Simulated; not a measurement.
Values are calculated unless marked as measured or tabulated.
Kinetic energies: the exact non-interacting value of the Kohn-Sham orbitals and orbital-free approximations, as 100 (|E| - |E exact|)/|E exact|, negative where the magnitude is too small. Species: Se+ [Ar] 3d10 4s2 4p3; Cd2+ [Kr] 4d10; Sb [Kr] 4d10 5s2 5p3; No+ [Rn] 5f14 7s1. Code: a radial shooting solver on a logarithmic mesh with Libxc functionals. Model: non-relativistic Kohn-Sham, exchange-only LDA, spin-polarised, spherical densities, point nucleus. Every spin shell is full or empty, so the densities are truly spherical. Functionals are evaluated on that one density, not self-consistently.

functional,Se+,Cd2+,Sb,No+
exact (hartree),2394.77,5456.96,6305.57,32772.1
Thomas-Fermi,-6.02,-5.36,-5.26,-4.26
von Weizsacker,-52.76,-57.91,-58.75,-67.41
TF + vW,+41.21,+36.73,+35.99,+28.33
TF + vW/9,-0.77,-0.68,-0.68,-0.64
TF + vW/5,+3.43,+3.06,+2.99,+2.26
LC94,-0.01,+0.07,+0.07,+0.04
APBEK,+0.07,+0.12,+0.12,+0.05
revAPBEK,+0.29,+0.30,+0.29,+0.17
Perdew 92,-0.76,-0.67,-0.67,-0.63
Pearson,-1.14,-0.93,-0.91,-0.76
LKT,+22.23,+19.47,+19.01,+14.52
PG1,+17.57,+15.31,+14.93,+11.29
DePristo-Kress,-0.12,-0.09,-0.10,-0.20
Ernzerhof,-0.42,-0.39,-0.41,-0.45

Run times: 4 timed runs behind this took 0.25 to 0.49 s of wall time each, on one thread (processor not recorded).
